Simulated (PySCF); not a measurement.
Electron correlation in Be (beryllium, neutral)

[He] 2s1 2p1, high-spin 3P determinant (an excited configuration). Calculation: PySCF 2.14, in dyall-acv3z (15s9p4d2f, 76 functions); the spin-free X2C one-electron Hamiltonian (Gaussian nucleus). Frozen: 1s2; 2 electrons correlated; the 10 highest virtual orbitals of each spin left out.

With two correlated electrons CCSD is exact within the correlated space (frozen core and kept virtual orbitals).

```csv
level,correlation energy (mhartree)
CCSD,-4.92
```

Diagnostics: T1 = 0.0045, D1 = 0.0071, largest double amplitude 0.026.

Cost of the coupled-cluster step: about 3 core-seconds, for 2 correlated electrons.

Iterations:

```
CC2 = 0
CCSD nocc = (np.int64(2), np.int64(0)), nmo = (65, 65)
frozen orbitals [[0, 66, 67, 68, 69, 70, 71, 72, 73, 74, 75], [0, 66, 67, 68, 69, 70, 71, 72, 73, 74, 75]]
max_cycle = 100
direct = 0
conv_tol = 1e-08
conv_tol_normt = 1e-06
diis_space = 8
diis_start_cycle = 0
Init t2, MP2 energy = -0.00282149619950338
Init E_corr(UCCSD) = -0.00282149620174162
cycle = 1  E_corr(UCCSD) = -0.00391232841474747  dE = -0.00109083221  norm(t1,t2) = 0.0207922
cycle = 2  E_corr(UCCSD) = -0.00440366401137361  dE = -0.000491335597  norm(t1,t2) = 0.0108847
cycle = 3  E_corr(UCCSD) = -0.00492069629971332  dE = -0.000517032288  norm(t1,t2) = 0.00604655
cycle = 4  E_corr(UCCSD) = -0.00491734004726211  dE = 3.35625245e-06  norm(t1,t2) = 0.000965372
cycle = 5  E_corr(UCCSD) = -0.00491938329806316  dE = -2.0432508e-06  norm(t1,t2) = 0.000131828
cycle = 6  E_corr(UCCSD) = -0.00491872600810573  dE = 6.57289957e-07  norm(t1,t2) = 1.72579e-05
cycle = 7  E_corr(UCCSD) = -0.00491897181930175  dE = -2.45811196e-07  norm(t1,t2) = 3.04677e-06
cycle = 8  E_corr(UCCSD) = -0.00491888589511162  dE = 8.59241901e-08  norm(t1,t2) = 8.80436e-07
cycle = 9  E_corr(UCCSD) = -0.00491890394024798  dE = -1.80451364e-08  norm(t1,t2) = 2.25298e-07
cycle = 10  E_corr(UCCSD) = -0.00491890232153543  dE = 1.61871255e-09  norm(t1,t2) = 3.36224e-08
UCCSD converged
E(UCCSD) = -14.52102284004779  E_corr = -0.004918902321535429
```
